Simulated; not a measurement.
Pb+, 81 electrons, occupied as [Hg] 6p0.75 7p0.25 (fractional occupations, a model configuration). Method: scalar-relativistic Kohn-Sham, PBE, spin-unpolarised, spherical densities, finite nucleus; Fermi nuclear charge, rms radius 5.5012 fm; computed with a radial shooting solver on a logarithmic mesh with Libxc functionals.

X-ray form factor f0, the Fourier transform of the density (f0(0) = 81):

| sin(theta)/lambda (1/angstrom) | f0 (electrons) |
|---|---|
| 0.05 | 79.840 |
| 0.1 | 77.169 |
| 0.15 | 73.600 |
| 0.2 | 69.610 |
| 0.25 | 65.591 |
| 0.3 | 61.735 |
| 0.4 | 54.787 |
| 0.5 | 48.927 |
| 0.6 | 44.025 |
| 0.8 | 36.272 |
| 1 | 30.203 |
| 1.25 | 24.255 |
| 1.5 | 19.987 |
| 2 | 15.243 |

Time and hardware: the run behind this took 0.25 s on one thread (processor not recorded).
